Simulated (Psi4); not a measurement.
H6B2, singlet, geometry from GFN2-xTB; Psi4 with CCSD/def2-SV(P).

The Psi4 input:
```
memory 2 GB

molecule mol {
0 1
B 
B  1 1.808115
H  2 1.311790 1 46.434874
H  1 1.174209 3 110.839113 2 -113.590988
H  1 1.174209 4 117.846342 3 129.166862
H  1 1.311790 5 110.839114 4 -129.166863
H  2 1.174209 3 110.839114 1 113.590988
H  2 1.174209 7 117.846342 6 129.166862
}

set {
  basis def2-sv(p)
  reference rhf
}

energy('ccsd')
print_variables()
```

Problem. Predict the main parts of the log of this Psi4 run.

Solution. 
```
   => Loading Basis Set <=

    Name: DEF2-SV(P)
    Role: ORBITAL
    Keyword: BASIS

         ---------------------------------------------------------
                                   SCF
               by Justin Turney, Rob Parrish, Andy Simmonett
                          and Daniel G. A. Smith
                              RHF Reference
         ---------------------------------------------------------

  ==> Geometry <==

    Molecular point group: c1
    Full point group: C1

    Geometry (in Angstrom), charge = 0, multiplicity = 1:

       Center              X                  Y                   Z               Mass
    ------------   -----------------  -----------------  -----------------  -----------------
         B            0.000000000155     0.000000003989    -0.904057504673    11.009305360000
         B            0.000000000155     0.000000003989     0.904057495327    11.009305360000
         H            0.000000000155    -0.950511847424    -0.000000149087     1.007825032230
         H           -1.005681722060     0.000000081953    -1.510168921233     1.007825032230
         H            1.005681712022     0.000000092411    -1.510168938403     1.007825032230
         H            0.000000003172     0.950511731630     0.000000269873     1.007825032230
         H           -1.005681715378     0.000000001144     1.510168922973     1.007825032230
         H            1.005681718703    -0.000000146867     1.510168917971     1.007825032230

  Running in c1 symmetry.

  Rotational constants: A =      2.85804  B =      0.58107  C =      0.53915 [cm^-1]
  Rotational constants: A =  85681.79261  B =  17420.15924  C =  16163.17316 [MHz]
  Nuclear repulsion =   31.958234341046719

  Charge       = 0
  Multiplicity = 1
  Electrons    = 16
  Nalpha       = 8
  Nbeta        = 8

  ==> Algorithm <==

  SCF Algorithm Type is PK.
  DIIS enabled.
  MOM disabled.
  Fractional occupation disabled.
  Guess Type is SAD.
  Energy threshold   = 1.00e-08
  Density threshold  = 1.00e-08
  Integral threshold = 1.00e-12

  ==> Primary Basis <==

  Basis Set: DEF2-SV(P)
    Blend: DEF2-SV(P)
    Number of shells: 24
    Number of basis functions: 40
    Number of Cartesian functions: 42
    Spherical Harmonics?: true
    Max angular momentum: 2

  ==> Integral Setup <==

  Using in-core PK algorithm.
   Calculation information:
      Number of atoms:                   8
      Number of AO shells:              24
      Number of primitives:             48
      Number of atomic orbitals:        42
      Number of basis functions:        40

      Integral cutoff                 1.00e-12
      Number of threads:                 1

  Performing in-core PK
  Using 673220 doubles for integral storage.
  We computed 45147 shell quartets total.
  Whereas there are 45150 unique shell quartets.

  ==> DiskJK: Disk-Based J/K Matrices <==

    J tasked:                  Yes
    K tasked:                  Yes
    wK tasked:                  No
    Schwarz Cutoff:          1E-12

  Minimum eigenvalue in the overlap matrix is 3.7270907773E-03.
  Reciprocal condition number of the overlap matrix is 5.8871613103E-04.
    Using symmetric orthogonalization.

  ==> Pre-Iterations <==

  SCF Guess: Superposition of Atomic Densities via on-the-fly atomic UHF (no occupation information).

   -------------------------
    Irrep   Nso     Nmo
   -------------------------
     A         40      40
   -------------------------
    Total      40      40
   -------------------------

  ==> Iterations <==

                        Total Energy        Delta E     RMS |[F,P]|

   @RHF iter SAD:   -52.21703458727558   -5.22170e+01   0.00000e+00
   @RHF iter   1:   -52.72758489285668   -5.10550e-01   4.54129e-03 ADIIS/DIIS
   @RHF iter   2:   -52.75905188146366   -3.14670e-02   1.14857e-03 ADIIS/DIIS
   @RHF iter   3:   -52.76153797773102   -2.48610e-03   2.69276e-04 ADIIS/DIIS
   @RHF iter   4:   -52.76169648139992   -1.58504e-04   3.96158e-05 DIIS
   @RHF iter   5:   -52.76169981756741   -3.33617e-06   4.58048e-06 DIIS
   @RHF iter   6:   -52.76169987105209   -5.34847e-08   7.90359e-07 DIIS
   @RHF iter   7:   -52.76169987249195   -1.43985e-09   6.95850e-08 DIIS
   @RHF iter   8:   -52.76169987250176   -9.81260e-12   6.35575e-09 DIIS
  Energy and wave function converged.

  ==> Post-Iterations <==

    Orbital Energies [Eh]
    ---------------------

    Doubly Occupied:

[...]
    Virtual:

[...]
    Final Occupation by Irrep:
              A
    DOCC [     8 ]
    NA   [     8 ]
    NB   [     8 ]

  @RHF Final Energy:   -52.76169987250176

   => Energetics <=

    Nuclear Repulsion Energy =             31.9582343410467189
    One-Electron Energy =                -131.6841542615279366
    Two-Electron Energy =                  46.9642200479794596
    Total Energy =                        -52.7616998725017581

Computation Completed

Properties will be evaluated at   0.000000,   0.000000,   0.000000 [a0]

Properties computed using the SCF density matrix

 Multipole Moments:

 ------------------------------------------------------------------------------------
     Multipole            Electronic (a.u.)      Nuclear  (a.u.)        Total (a.u.)
 ------------------------------------------------------------------------------------

 L = 1.  Multiply by 2.5417464519 to convert [e a0] to [Debye]
 Dipole X            :          0.0000000           -0.0000000            0.0000000
 Dipole Y            :          0.0000001           -0.0000001            0.0000000
 Dipole Z            :         -0.0000003            0.0000001           -0.0000002
 Magnitude           :                                                    0.0000002

 ------------------------------------------------------------------------------------

 MINTS: Wrapper to libmints.
   by Justin Turney

   Calculation information:
      Number of threads:                 1
      Number of atoms:                   8
      Number of AO shells:              24
[...]
	First half integral transformation complete.
	Starting second half-transformation.
	Two-electron integral transformation complete.
	(OV|OV)...
	Starting second half-transformation.
	Two-electron integral transformation complete.
	(OV|VV)...
	Starting second half-transformation.
	Two-electron integral transformation complete.
	(VV|OO)...
	Starting first half-transformation.
	Sorting half-transformed integrals.
	First half integral transformation complete.
	Starting second half-transformation.
	Two-electron integral transformation complete.
	(VV|OV)...
	Starting second half-transformation.
	Two-electron integral transformation complete.
	(VV|VV)...
	Starting second half-transformation.
	Two-electron integral transformation complete.
	Frozen core energy     =      0.00000000000000

	Size of irrep 0 of <ab|cd> integrals:      1.049 (MW) /      8.389 (MB)
	Total:                                     1.049 (MW) /      8.389 (MB)

	Size of irrep 0 of <ia|bc> integrals:      0.262 (MW) /      2.097 (MB)
	Total:                                     0.262 (MW) /      2.097 (MB)

	Size of irrep 0 of tijab amplitudes:       0.066 (MW) /      0.524 (MB)
	Total:                                     0.066 (MW) /      0.524 (MB)

	Nuclear Rep. energy          =     31.95823434104672
	SCF energy                   =    -52.76169987250176
	One-electron energy          =   -131.68415439579766
	Two-electron energy          =     46.96422018224908
	Reference energy             =    -52.76169987250186

            **************************
            *                        *
            *        CCENERGY        *
            *                        *
            **************************

    Nuclear Rep. energy (wfn)     =   31.958234341046719
    SCF energy          (wfn)     =  -52.761699872501758
    Reference energy    (file100) =  -52.761699872501865

    Input parameters:
    -----------------
    Wave function   =     CCSD
    Reference wfn   =     RHF
    Brueckner       =     No
    Maxiter         =     50
    R_Convergence   =     1.0e-07
    E_Convergence   =     1.0e-06
    Restart         =     Yes
    DIIS            =     Yes
    AO Basis        =     NONE
    ABCD            =     NEW
    Cache Level     =     2
    Cache Type      =     LOW
    Print Level     =     1
    Num. of threads =     1
    # Amps to Print =     10
    Print MP2 Amps? =     No
    Analyze T2 Amps =     No
    Print Pair Ener =     No
    Local CC        =     No
    SCS-MP2         =     False
    SCSN-MP2        =     False
    SCS-CCSD        =     False

MP2 correlation energy -0.1756969263192276
                Solving CC Amplitude Equations
                ------------------------------
  Iter             Energy              RMS        T1Diag      D1Diag    New D1Diag    D2Diag
  ----     ---------------------    ---------   ----------  ----------  ----------   --------
     0        -0.175696926319228    0.000e+00    0.000000    0.000000    0.000000    0.111291
     1        -0.201570906654692    5.586e-02    0.007019    0.016113    0.016113    0.128215
     2        -0.211403065782289    1.794e-02    0.009850    0.022511    0.022511    0.136758
     3        -0.211740765583578    3.265e-03    0.010436    0.023871    0.023871    0.137568
     4        -0.211754852910723    9.356e-04    0.010566    0.024147    0.024147    0.137791
     5        -0.211756807968917    2.136e-04    0.010588    0.024175    0.024175    0.137810
     6        -0.211756632211823    5.629e-05    0.010592    0.024175    0.024175    0.137811
     7        -0.211756630651430    1.367e-05    0.010593    0.024173    0.024173    0.137812
     8        -0.211756701219717    3.230e-06    0.010593    0.024172    0.024172    0.137812
     9        -0.211756672279858    8.568e-07    0.010593    0.024172    0.024172    0.137812
    10        -0.211756673006941    2.502e-07    0.010593    0.024172    0.024172    0.137812
    11        -0.211756676621660    5.061e-08    0.010593    0.024172    0.024172    0.137812

    Iterations converged.

    Largest TIA Amplitudes:
              6   1        -0.0186505337
              5   2         0.0174820033
              4  17         0.0147486319
              4  12         0.0142702716
              4   3        -0.0126878239
              5  18         0.0100049179
              3   6         0.0098510133
              6  16         0.0095575218
              3  19         0.0069126554
              7  20         0.0064633414

    Largest TIjAb Amplitudes:
      4   4   0   0        -0.0463785264
      4   4   1   1        -0.0270761023
      3   3   0   0        -0.0250473244
      4   4   0  13        -0.0242014871
      4   4  13   0        -0.0242014871
      5   5   2   2        -0.0233238795
      7   7   2   2        -0.0227283011
      4   4  17  17        -0.0205154883
      7   7   8   8        -0.0198684897
      5   5  10  10        -0.0175722504

    SCF energy       (wfn)                    =  -52.761699872501758
    Reference energy (file100)                =  -52.761699872501865

    Opposite-spin MP2 correlation energy      =   -0.144599073989022
    Same-spin MP2 correlation energy          =   -0.031097852330205
    Singles MP2 correlation energy            =   -0.000000000000000
    MP2 correlation energy                    =   -0.175696926319228
      * MP2 total energy                      =  -52.937396798821091

    Opposite-spin CCSD correlation energy     =   -0.178862336536690
    Same-spin CCSD correlation energy         =   -0.032894340084970
    Singles CCSD correlation energy           =    0.000000000000000
    CCSD correlation energy                   =   -0.211756676621660
      * CCSD total energy                     =  -52.973456549123526

  Variable Map:
  ----------------------------------------------------------------------------
[...]
  Array Variable Map:
  ----------------------------------------------------------------------------
[...]
[...]
```
